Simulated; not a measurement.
Input:

Input:
```yaml
crystal:
  periodic: [false, false, false]
  atoms:
    - {symbol: Cl, position_ang: [-0.00000000, -0.00000000, -1.70646592]}
    - {symbol: I, position_ang: [0.00000000, 0.00000000, 0.54735699]}
basis:
  gaussian:
    orbitals: def2-TZVPD
hamiltonian:
  xc: {name: B3LYP}
total_charge: 1
magnetization: {spin_polarized: true, initial_magnetization: 1}
output: {forces: true}
```

Question: What final total energy does it print?

Answer: -757.65575 Eh (B3LYP/def2-TZVPD). The basis has 105 functions.
